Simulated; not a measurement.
Q: Calculated with a radial shooting solver on a logarithmic mesh with Libxc functionals: scalar-relativistic Kohn-Sham, exchange-only LDA, spin-unpolarised, spherical densities, finite nucleus; Fermi nuclear charge, rms radius of each element as measured or else 0.836 A^(1/3) + 0.57 fm. Response by self-consistent Sternheimer equations with the Hartree and adiabatic exchange-only LDA kernel, the relativistic mass of each level held fixed and spin-orbit coupling left out. For heavy and open-shell atoms this level of theory can miss by tens of per cent. Rank U3+, U4+, U+, U6+, U5+, U, U2+ (NIST ground configurations) by static dipole polarisability, largest first.

A: U 172.4, U+ 80.94, U2+ 34.47, U3+ 12.16, U4+ 7.974, U5+ 6.124, U6+ 5.015 bohr^3.

Run times: 7 timed runs behind this took 1.1 to 1.6 s of wall time each (median 1.3 s), on one thread (processor not recorded).
